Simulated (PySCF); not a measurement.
Al(F)2(OH)(SH2) (AlF₂H₃OS), SMILES S.[OH][Al]([F])[F] (of its parts, which are bonded in the computed structure), neutral, multiplicity 1.

The structure is a stationary point at PBE0-D3(BJ)/def2-SVP. The structure was generated by enumeration; whether it is a known compound was not checked. One conformer was computed; it need not be the lowest.

Calculation: ωB97X/def2-TZVP (PySCF).

Problem. Estimate the frontier levels, gap, dipole moment and polarisability. (The exact figures need the calculation; the answer reports its results.)

Solution. 
| Quantity | Result |
|---|---|
| highest occupied level | -11.50 eV |
| lowest empty level | 1.48 eV |
| orbital gap | 12.99 eV |
| dipole moment | 3.62 D |
| quadrupole, principal values (traceless, Buckingham form, about the centre of nuclear charge) | -8.87, -3.89, 12.76 D·Å |
| mean static polarisability | 42.9 bohr³ (6.35 Å³) |
| polarisability, principal values | 39.1, 41.7, 47.8 bohr³ |
